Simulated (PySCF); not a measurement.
Compound: C7H14N (charge +1).
Z-matrix (Å and degrees, GFN2-xTB geometry), rows numbered from 1:
```
C 
C   1  1.3183
C   2  1.5036  1  124.16
C   3  1.5343  2  110.50  1  -119.78
C   4  1.5215  3  110.90  2  -177.92
N   5  1.4891  4  109.34  3    58.26
C   6  1.4891  5  111.57  4   -60.24
C   7  1.5215  6  109.32  5    60.26
H   1  1.0773  2  122.19  3    -0.01
H   1  1.0750  2  121.64  3   179.96
H   2  1.0812  1  120.63  3  -179.99
H   3  1.0940  2  108.79  1     0.02
H   4  1.0925  3  109.69  2   -56.17
H   4  1.0894  3  109.69  2    61.54
H   5  1.0913  4  110.90  3   178.58
H   5  1.0917  4  110.51  3   -60.74
H   6  1.0254  5  110.26  4   176.88
H   6  1.0282  5  108.21  4    58.69
H   7  1.0913  6  109.10  5  -178.29
H   7  1.0916  6  108.20  5   -60.12
H   8  1.0924  3  109.68  2    56.24
H   8  1.0895  3  109.71  2   -61.49
```

Computed at PBE0/pcSseg-1 (PySCF, non-relativistic), with Q(14N) = 0.02044 b: N6, 14N (I = 1): χzz = -0.128 MHz, η = 0.422.

**Question.** Where would the pure quadrupole (NQR) lines of 14N at N6 fall for the rigid, isolated species?

**Answer.** From ν± = (3/4)|χ|(1 ± η/3) and ν0 = |χ|η/2: ν+ 0.109 MHz, ν− 0.082 MHz, ν0 0.027 MHz (ammonium nitrogen).

In a crystal, neighbours and librations shift these lines. GFN2-xTB bond lengths can be off by several hundredths of an ångström, more for odd bonds, and the gradients follow them. The basis is small and wasn't made for field gradients, so the couplings can be 20 % off.

One conformer stands for the species.

The PBE0/pcSseg-1 NMR shielding run behind this (22 atoms in its input) needed 37 s (wall time) on one thread (processor not recorded).
